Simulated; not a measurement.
PBE against B3LYP (VWN5) for HfCl2(OH)2, multiplicity 1. Each level is taken at its own relaxed geometries (where no basis is named, def2-TZVP with def2 ECPs; DFT functionals carry a dispersion term only where D3 is named).

The structure compared is the lowest at B3LYP (VWN5) among those that both levels reach and that pass the checks made (modes over 15 cm⁻¹, clear bonding, no singlet with degenerate open orbitals and, where defined, T1 under 0.022 for singlets or 0.03 for open shells and <S²> within 0.1 of the pure value). Its geometry at B3LYP (VWN5):

```xyz
7

Hf    -0.2838     0.0000    -0.3056
O     -0.6998     0.0000     1.5581
H     -0.7648     0.0000     2.5105
O      1.6054     0.0000    -0.5833
H      2.5600     0.0000    -0.5774
Cl    -1.2085     1.9493    -1.3012
Cl    -1.2085    -1.9493    -1.3012
```
Charge 0, spin multiplicity 1.

| quantity | PBE | B3LYP (VWN5) | PBE − B3LYP (VWN5) |
|---|---|---|---|
| mean Cl–Hf bond (Å) | 2.369 | 2.376 | -0.007 |
| mean O–H bond (Å) | 0.962 | 0.955 | +0.008 |
| mean O–Hf bond (Å) | 1.912 | 1.910 | +0.002 |
| highest mode (cm⁻¹) | 3867 | 3956 | -89 |
| harmonic zero-point energy (kcal/mol) | 16.05 | 16.68 | -0.62 |

The ab initio and DFT runs are restricted. Only some starts were tried; other isomers or loose complexes may lie lower. Modes are matched by rank, not by symmetry. 

B3LYP (VWN5) is itself an approximate functional, so these are differences between two approximations. Differences are taken before rounding.
Like structures have the same bonds, angles within 12° and torsions within 30°; open shells and d-metal species must also agree within 0.045 Å and 12 % in the top mode, and such a diatomic may not be both longer by over 0.015 Å and stiffer by over 3 % at one level, to screen out the grossest mismatches of electronic state.
Spin–orbit coupling is left out, which matters for heavy atoms.
Bonds are judged by distance (1.2 times the sum of covalent radii, 1.32 for bridging hydrogen, 1.5 where pieces are held stiffly; atoms across a flat four-ring of two O, N, S or halogen bridges, and doubly bridged s-block atoms, are not joined).
